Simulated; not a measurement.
Species: Np LXVI. Configuration: [Ar] 3d10.

All-electron calculation, non-relativistic Kohn-Sham, LDA (Slater exchange, Perdew-Wang correlation), spin-unpolarised, spherical densities, point nucleus; relativity is left out, which matters for an element this heavy. Program: a radial shooting solver on a logarithmic mesh with Libxc functionals.

Energy parts (eV):
total: -615286.87
kinetic: 615205.26
electron-nucleus: -1315524.70
Hartree: 92471.84
exchange-correlation: -7439.27

Orbitals (lengths in bohr, moments of r in powers of bohr; r(max) is where P^2 peaks; r(90%) holds 90 % of the orbital's charge):
orbital  occ.  eigenvalue (eV)  r(90%)       <r^4>   r(max)
1s          2        -106785.6  0.0289   3.140e-07  0.01080
2s          2        -21858.71   0.104  0.00004837  0.05833
2p          6        -21311.31  0.0921  0.00002988  0.04511
3s          2        -8269.126   0.239    0.001385   0.1555
3p          6        -8013.749   0.230    0.001184   0.1454
3d         10        -7549.042   0.206   0.0007313   0.1128

The highest occupied level is 3d at -7549.0 eV. Summed over all electrons, <r^2> = 0.4738 bohr^2, which gives a Langevin (diamagnetic) susceptibility term of -0.375 x 10^-6 cm^3/mol. The density falls to 0.001 e/bohr^3 at r = 0.52 bohr. The electron density at the nucleus is 5.767e+05 e/bohr^3.

Time and hardware: the calculation behind this took 0.05 s on one thread (processor not recorded).
